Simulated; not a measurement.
Exchange energies: the exact (Fock) value of the Kohn-Sham orbitals and density-functional approximations, as 100 (|E| - |E exact|)/|E exact|, negative where the magnitude is too small. Species: P8+ [He] 2s2 2p3; H 1s1; Si3+ [Ne] 3s1; Th4+ [Rn]. Calculated with a radial shooting solver on a logarithmic mesh with Libxc functionals: non-relativistic Kohn-Sham, exchange-only PBE, spin-polarised, spherical densities, point nucleus. Every spin shell is full or empty, so the densities are truly spherical. Functionals are evaluated on that one density, not self-consistently.

exact (hartree): P8+ -16.9191; H -0.305509; Si3+ -19.4682; Th4+ -414.688
LDA: P8+ -9.85; H -13.98; Si3+ -8.43; Th4+ -3.66
RPBE: P8+ -0.03; H +0.18; Si3+ +0.09; Th4+ -0.27
OPTX: P8+ -0.06; H -0.17; Si3+ +0.01; Th4+ +1.97
WC: P8+ -2.32; H -3.57; Si3+ -1.70; Th4+ -0.64
B86b: P8+ -0.25; H -0.58; Si3+ +0.10; Th4+ -0.05
EV93: P8+ +2.13; H +4.45; Si3+ +1.54; Th4+ -0.59
TPSS: P8+ +0.13; H +0.29; Si3+ +0.29; Th4+ -0.50
MVS: P8+ -0.41; H +0.32; Si3+ -0.19; Th4+ +0.02

Timing: 4 timed runs behind this took 0.04 to 0.21 s of wall time each, on one thread (processor not recorded).
